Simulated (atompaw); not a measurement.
LDA (PW92) PAW (atompaw) dataset for Hf (Z = 72), scalar-relativistic all-electron reference.

Hf (Z = 72), PAW, made with atompaw 4.2.0.5 (LDA (PW92), scalar-relativistic). Core [Kr] 4d10 4f14 5s2, reference 5p6 5d2.5 6s1.5 6p0. Waves: 6s (bound): rc 2.80 bohr; 6s channel at 0.25 Ry: rc 2.80 bohr; 5p (bound): rc 1.60 bohr; 6p (bound, empty): rc 2.70 bohr; 5d (bound): rc 2.80 bohr; 5d channel at 0.65 Ry: rc 2.80 bohr. Local part: bessel scheme, radius 2.20 bohr. Core correction: smooth core density matched at 1.20 bohr. Augmentation charge: sinc compensation charge, radius 2.80 bohr; PAW radius 2.80 bohr; waves and projectors: custom rrkj gramschmidtortho.

Results:

```json
{"Cutoffs needed": "30 Ry and 55 Ry (the cutoffs (Ry, on a coarse ladder) from which the occupation-weighted sum of valence levels, in a spherical-Bessel basis at the reference potential, stays within 10 and 1 mRy of its value at 400 Ry)", "Ghost test": "no extra level below or beside the all-electron valence levels (s, p, d, f tested) (spherical-Bessel basis up to 400 Ry, 20 bohr box)", "Lowest eigenvalue of the overlap operator": "0.44 (s channel)", "Overlap eigenvalues printed by atompaw (projector basis)": "0.0568, 0.442, 0.536, 2.39, 3.64, 351", "Share of each valence orbital outside the PAW sphere": "6s 68 %, 5p 1 %, 6p 92 %, 5d 34 %"}
```

Generation and tests took about 30 s on one core of a shared server CPU.
